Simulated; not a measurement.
The numbers below are computed, except where a source is named.
All-electron atom: the berkelium ion Bk47+ in [Kr] 4d10 4f4 (the NIST ground configuration).

Code: a radial shooting solver on a logarithmic mesh with Libxc functionals. Model: scalar-relativistic Kohn-Sham, PBEsol, spin-polarised, spherical densities, point nucleus; open shells are filled with parallel spins first (spin-orbit coupling, left out, can overturn this in heavy ions).

Energy parts (eV):
part                       energy
total                  -833970.61
kinetic                1014822.75
electron-nucleus      -2028559.99
Hartree                 191330.43
exchange-correlation    -11563.81

Orbitals (lengths in bohr, moments of r in powers of bohr):
[
 {"orbital": "1s down", "occ.": "1", "eigenvalue (eV)": "-134453.1", "<r>": "0.01257"},
 {"orbital": "1s up", "occ.": "1", "eigenvalue (eV)": "-134453.1", "<r>": "0.01257"},
 {"orbital": "2s up", "occ.": "1", "eigenvalue (eV)": "-27372.65", "<r>": "0.05276"},
 {"orbital": "2s down", "occ.": "1", "eigenvalue (eV)": "-27372.31", "<r>": "0.05276"},
 {"orbital": "2p up", "occ.": "3", "eigenvalue (eV)": "-22653.07", "<r>": "0.04999"},
 {"orbital": "2p down", "occ.": "3", "eigenvalue (eV)": "-22652.75", "<r>": "0.04999"},
 {"orbital": "3s up", "occ.": "1", "eigenvalue (eV)": "-8572.304", "<r>": "0.1358"},
 {"orbital": "3s down", "occ.": "1", "eigenvalue (eV)": "-8564.967", "<r>": "0.1357"},
 {"orbital": "3p up", "occ.": "3", "eigenvalue (eV)": "-7274.831", "<r>": "0.1410"},
 {"orbital": "3p down", "occ.": "3", "eigenvalue (eV)": "-7266.897", "<r>": "0.1409"},
 {"orbital": "3d up", "occ.": "5", "eigenvalue (eV)": "-6259.260", "<r>": "0.1285"},
 {"orbital": "3d down", "occ.": "5", "eigenvalue (eV)": "-6253.055", "<r>": "0.1284"},
 {"orbital": "4s up", "occ.": "1", "eigenvalue (eV)": "-3617.106", "<r>": "0.2809"},
 {"orbital": "4s down", "occ.": "1", "eigenvalue (eV)": "-3607.024", "<r>": "0.2811"},
 {"orbital": "4p up", "occ.": "3", "eigenvalue (eV)": "-3165.158", "<r>": "0.2998"},
 {"orbital": "4p down", "occ.": "3", "eigenvalue (eV)": "-3155.978", "<r>": "0.3001"},
 {"orbital": "4d up", "occ.": "5", "eigenvalue (eV)": "-2767.298", "<r>": "0.3017"},
 {"orbital": "4d down", "occ.": "5", "eigenvalue (eV)": "-2758.103", "<r>": "0.3021"},
 {"orbital": "4f up", "occ.": "4", "eigenvalue (eV)": "-2396.285", "<r>": "0.2799"},
 {"orbital": "4f down", "occ.": "0", "eigenvalue (eV)": "-2385.118", "<r>": "0.2804"},
 {"orbital": "5s up", "occ.": "0", "eigenvalue (eV)": "-1958.584", "<r>": "0.5005"},
 {"orbital": "5s down", "occ.": "0", "eigenvalue (eV)": "-1954.028", "<r>": "0.5013"},
 {"orbital": "5p up", "occ.": "0", "eigenvalue (eV)": "-1767.491", "<r>": "0.5342"},
 {"orbital": "5p down", "occ.": "0", "eigenvalue (eV)": "-1763.520", "<r>": "0.5351"}
]

The highest occupied level is 4f up at -2396.3 eV. Summed over all electrons, <r^2> = 2.586 bohr^2, which gives a Langevin (diamagnetic) susceptibility term of -2.05 x 10^-6 cm^3/mol.

Timing: the run behind this took 0.33 s (wall time) on one thread (processor not recorded).
